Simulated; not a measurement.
`C#[C][In]([CH3])[C]#C` and `C#[C][In]([CH3])[I]` differ in one atom or group.

PBE0-D4/def2-TZVP geometries, multiplicity 1.

Elements past krypton have def2 core potentials.  Spin–orbit coupling is left out; it splits and shifts lone-pair levels of the heavy atoms by tenths of an eV.

```csv
property,`C#[C][In]([CH3])[C]#C`
LUMO energy (PBE/def2-TZVPP) / eV,-2.51
HOMO energy (ωB97M-V/def2-TZVPP) / eV,-9.97
LUMO energy (ωB97M-V/def2-TZVPP) / eV,-0.15
LUMO energy (PBE0/def2-TZVPP) / eV,-1.76
size of the dipole moment (PBE/def2-TZVPP) / D,1.06
size of the dipole moment (B3LYP/def2-TZVPP) / D,1.06
```

Q: What does the change do to each property? (Best estimate.)

A: Computed: 
```tsv
property	`C#[C][In]([CH3])[I]`	shift
LUMO energy (PBE/def2-TZVPP) / eV	-2.51	0.00
HOMO energy (ωB97M-V/def2-TZVPP) / eV	-9.42	0.55
LUMO energy (ωB97M-V/def2-TZVPP) / eV	-0.21	-0.06
LUMO energy (PBE0/def2-TZVPP) / eV	-1.80	-0.04
size of the dipole moment (PBE/def2-TZVPP) / D	2.59	1.53
size of the dipole moment (B3LYP/def2-TZVPP) / D	2.68	1.62
```

Dipoles are sizes alone; their direction can turn.

B3LYP here is the variant with VWN-RPA as its local correlation; programs differ in this.

Wall-clock times of runs on species here (9 to 11 atoms): PBE0-D4/def2-TZVPP single point (2 runs), 3.8 to 3.9 s each; PBE0-D4/def2-TZVP vibrational analysis (2 runs), 2.9 to 3.2 min each. They ran on 4 threads of AMD EPYC 7B13 or Arm Neoverse V2. The hosts were shared, and the program was a development build.
